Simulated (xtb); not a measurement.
C2H7OSi, charge -1, singlet, from a rough starting geometry (a state made from the parent by changing its charge); GFN2-xTB (xtb).

xtb was given this input:
```
$ xtb mol.xyz --gfn 2 --chrg -1 --opt vtight --json

# file mol.xyz
11

C     -1.38141617    -0.54102974     0.04960098
Si    -0.11831595     0.86766233    -0.06011343
C      1.56116844    -0.11105174     0.00995602
O     -0.19885767     1.91553883     1.06225321
H     -1.01732347    -1.50852033    -0.16667229
H     -1.94329840    -0.57886568     1.07702203
H     -2.23204844    -0.36334650    -0.66244650
H     -0.16928364     1.32068557    -1.44712811
H      1.67203874    -0.65882754     0.94835234
H      2.40401322     0.60643827    -0.04489420
H      1.67005493    -0.84362168    -0.83307340
```

Question: What does xtb print? Leave out banner, timings and long lists.

Answer: 
```
   ID    Z sym.   atoms
    1    6 C      1, 3
    2   14 Si     2
    3    8 O      4
    4    1 H      5-11

           -------------------------------------------------
          |                Calculation Setup                |
           -------------------------------------------------

           -------------------------------------------------
          |                 G F N 2 - x T B                 |
           -------------------------------------------------

          ...................................................
          :                      SETUP                      :
          :.................................................:
          :  # basis functions                  29          :
          :  # atomic orbitals                  28          :
          :  # shells                           16          :
          :  # electrons                        26          :
          :  max. iterations                   250          :
          :  Hamiltonian                  GFN2-xTB          :
          :  restarted?                      false          :
          :  GBSA solvation                  false          :
          :  PC potential                    false          :
          :  electronic temp.          300.0000000     K    :
          :  accuracy                    1.0000000          :
          :  -> integral cutoff          0.2500000E+02      :
          :  -> integral neglect         0.1000000E-07      :
          :  -> SCF convergence          0.1000000E-05 Eh   :
          :  -> wf. convergence          0.1000000E-03 e    :
          :  Broyden damping             0.4000000          :
          :  net charge                         -1          :
          :  unpaired electrons                  0          :
          ...................................................

 iter      E             dE          RMSdq      gap      omega  full diag
   1    -13.9446083 -0.139446E+02  0.641E+00    7.22       0.0  T
   2    -14.0238268 -0.792184E-01  0.639E+00    6.61       1.0  T
   3    -14.0300956 -0.626882E-02  0.517E+00    6.94       1.0  T
   4    -14.0084721  0.216235E-01  0.186E+00    6.59       1.0  T
   5    -14.0321879 -0.237158E-01  0.754E-01    7.21       1.0  T
   6    -14.0322249 -0.369438E-04  0.190E-01    7.22       1.0  T
   7    -14.0324468 -0.221886E-03  0.479E-02    7.17       1.0  T
   8    -14.0324455  0.122002E-05  0.220E-02    7.17       1.4  T
[...]
 * total energy  :   -13.8935440 Eh     change       -0.2066142E-05 Eh
 * total energy  :   -13.8935472 Eh     change       -0.3167655E-05 Eh
 * total energy  :   -13.8935495 Eh     change       -0.2285417E-05 Eh
 * total energy  :   -13.8935503 Eh     change       -0.8778566E-06 Eh
 * total energy  :   -13.8935506 Eh     change       -0.3164095E-06 Eh
 * total energy  :   -13.8935508 Eh     change       -0.1223559E-06 Eh
 * total energy  :   -13.8935509 Eh     change       -0.1033823E-06 Eh
 * total energy  :   -13.8935510 Eh     change       -0.1296793E-06 Eh
 * total energy  :   -13.8935512 Eh     change       -0.1649269E-06 Eh
 * total energy  :   -13.8935513 Eh     change       -0.1658935E-06 Eh
 * total energy  :   -13.8935514 Eh     change       -0.1006737E-06 Eh
 * total energy  :   -13.8935515 Eh     change       -0.3512626E-07 Eh
   *** GEOMETRY OPTIMIZATION CONVERGED AFTER 35 ITERATIONS ***
         :: total energy             -13.893551469599 Eh    ::
[...]
     7   1 H        0.925    -0.058     4.290     3.239
     8   1 H        0.902    -0.204    11.157     5.226
     9   1 H        0.925    -0.050     4.087     3.161
    10   1 H        0.925    -0.058     4.289     3.239
    11   1 H        0.925    -0.049     4.058     3.150

 Mol. C6AA /au·bohr⁶  :       1634.850559
 Mol. C8AA /au·bohr⁸  :      46199.859949
 Mol. α(0) /au        :         65.578594

Wiberg/Mayer (AO) data.
largest (>0.10) Wiberg bond orders for each atom

 ---------------------------------------------------------------------------
     #   Z sym  total        # sym  WBO       # sym  WBO       # sym  WBO
 ---------------------------------------------------------------------------
     1   6 C    3.912 --     7 H    1.011     6 H    1.007     5 H    1.006
                             2 Si   0.780
     2  14 Si   4.291 --     4 O    1.956     8 H    0.850     1 C    0.780
                             3 C    0.780
     3   6 C    3.912 --    10 H    1.011     9 H    1.007    11 H    1.006
                             2 Si   0.780
     4   8 O    2.081 --     2 Si   1.956
     5   1 H    0.998 --     1 C    1.006
     6   1 H    0.998 --     1 C    1.007
     7   1 H    0.997 --     1 C    1.011
     8   1 H    0.958 --     2 Si   0.850
     9   1 H    0.998 --     3 C    1.007
    10   1 H    0.997 --     3 C    1.011
    11   1 H    0.998 --     3 C    1.006
 ---------------------------------------------------------------------------

Topologies differ in total number of bonds
Writing topology from bond orders to xtbtopo.mol

molecular dipole:
                 x           y           z       tot (Debye)
 q only:        0.170      -1.424      -0.512
   full:        0.318      -2.425      -0.706       6.471
molecular quadrupole (traceless):
                xx          xy          yy          xz          yz          zz
 q only:       -0.331       0.480      -3.764       0.397      -3.613       4.095
  q+dip:        2.109       1.308      -7.302       0.555      -4.605       5.192
   full:        4.136       1.685      -7.657       0.821      -5.924       3.521

optimized geometry written to: xtbopt.xyz

           -------------------------------------------------
          | TOTAL ENERGY              -13.893551469599 Eh   |
          | GRADIENT NORM               0.000011544253 Eh/α |
          | HOMO-LUMO GAP               7.540393279921 eV   |
           -------------------------------------------------
```
